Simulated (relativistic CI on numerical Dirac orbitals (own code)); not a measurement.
**Electric-dipole lines of At⁷³⁺**

Computed by Dirac-Coulomb-Breit CI, separate exchange-only KLI orbitals for each configuration, model QED, unscaled Slater integrals (own radial code, finite nucleus).

CI space (outside the closed core [Ne]): 3s2, 3s 3p, 3p2, 3s 3d, 3d2, 3p 3d, 3p 4s, 3d 4s, 3s 4s, 3s 4p, 3s 4d, 3s 4f, 3s 5s, 3s 5p, 3s 5d, 4s2. Levels of other configurations are missing.

```tsv
λ vac (nm)	Lower	Upper	A (s⁻¹)	gf	Branching (%)
0.21037	3s 3p 3P°_2 [5]	3s 5d 3D_3 [66]	1.15e+14	5.34e-01	72.5
0.25740	3s 3p 3P°_0 [2]	3s 4d 3D_1 [44]	1.08e+14	3.22e-01	53.3
0.25840	3s 3p 3P°_1 [3]	3s 4d 3D_2 [45]	1.59e+14	7.94e-01	78.4
0.26899	3s2 1S_0 [1]	3s 4p 3P°_1 [39]	8.03e+13	2.61e-01	69.1
0.29772	3s 3p 3P°_2 [5]	3s 4d 3D_3 [46]	2.17e+14	2.02e+00	99.8
0.30079	3s 3p 1P°_1 [6]	3s 4d 1D_2 [47]	1.94e+14	1.31e+00	89.5
0.30995	3p2 1D_2 [7]	3s 4f 3F°_3 [49]	8.93e+13	9.00e-01	19.4
0.31293	3s 3d 3D_1 [9]	3s 4f 3F°_2 [48]	3.86e+14	2.83e+00	83.8
0.31423	3s 3d 3D_2 [10]	3s 4f 3F°_3 [49]	3.34e+14	3.46e+00	72.4
0.32341	3s 3d 3D_3 [11]	3s 4f 3F°_4 [50]	4.42e+14	6.24e+00	99.7
0.32448	3s 3d 1D_2 [12]	3s 4f 1F°_3 [51]	4.16e+14	4.60e+00	93.8
0.34246	3s 3p 3P°_2 [5]	3s 4s 3S_1 [36]	8.64e+13	4.56e-01	63.4
0.65640	3s 4p 3P°_2 [42]	3s 5d 3D_3 [66]	4.10e+13	1.85e+00	25.9
1.2666	3p 3d 3F°_2 [13]	3d2 3F_2 [27]	5.47e+12	6.58e-01	52.5
1.2718	3s 3p 3P°_1 [3]	3s 3d 3D_2 [10]	1.04e+13	1.26e+00	99.9
1.2720	3s 3p 3P°_0 [2]	3s 3d 3D_1 [9]	3.85e+12	2.80e-01	69.9
1.2856	3p2 3P_0 [4]	3p 3d 3D°_1 [14]	7.09e+12	5.27e-01	98.5
1.2872	3p 3d 3F°_3 [16]	3d2 1G_4 [31]	4.64e+12	1.04e+00	89.9
1.2913	3p2 1D_2 [7]	3p 3d 3D°_2 [19]	5.34e+12	6.67e-01	44.8
1.3013	3s 3p 3P°_2 [5]	3p2 3P_2 [17]	6.84e+12	8.68e-01	50.6
1.3092	3s 3d 3D_3 [11]	3p 3d 3D°_3 [25]	3.77e+12	6.78e-01	52.2
1.3123	3s 3p 3P°_0 [2]	3p2 3P_1 [8]	4.33e+12	3.35e-01	63.3
1.3181	3s2 1S_0 [1]	3s 3p 1P°_1 [6]	9.34e+12	7.30e-01	99.9
1.3255	3p 3d 3D°_1 [14]	3d2 3F_2 [27]	4.91e+12	6.47e-01	47.1
1.3512	3s 3d 3D_2 [10]	3p 3d 3F°_3 [20]	1.03e+13	1.97e+00	92.1
1.3601	3s 3d 3D_3 [11]	3p 3d 3F°_4 [23]	6.23e+12	1.56e+00	99.9
1.3655	3s 3p 1P°_1 [6]	3p2 3P_2 [17]	6.66e+12	9.31e-01	49.3
1.3699	3s 3d 1D_2 [12]	3p 3d 3P°_2 [24]	5.12e+12	7.21e-01	71.4
3.0064	3s 3p 3P°_2 [5]	3s 3d 3D_3 [11]	4.94e+11	4.68e-01	100.0
3.0488	3p2 3P_2 [17]	3p 3d 3D°_3 [25]	8.32e+11	8.12e-01	11.5
```

Terms are leading LS components. Brackets give the number of a level in order of energy, since labels repeat. The list gives strong lines, with weight on those to low levels, without lines whose two gauges differ by over a factor of 2.5. Levels whose partners in the same complex of configurations lie outside the list can be far off, and so can their lines. Rates are taken at the computed energies, electric ones in the length gauge.

At this charge energies of transitions that change n are usually good to better than 1 %, and those within a shell (Δn = 0) to a few per cent.

Question: From the table, what is the radiative lifetime of 3s 5d 3D_3?

Answer: The listed rates from this level add up to about 1.56e+14 s⁻¹, 98 % of its decay; with all channels τ = 6.31e-15 s.

LS names give the leading component of a level, which can be under half, so a name can repeat, a term be missing and a line seem to break the LS rules.

The run behind this took 0.49 s of wall time on one thread (processor not recorded).
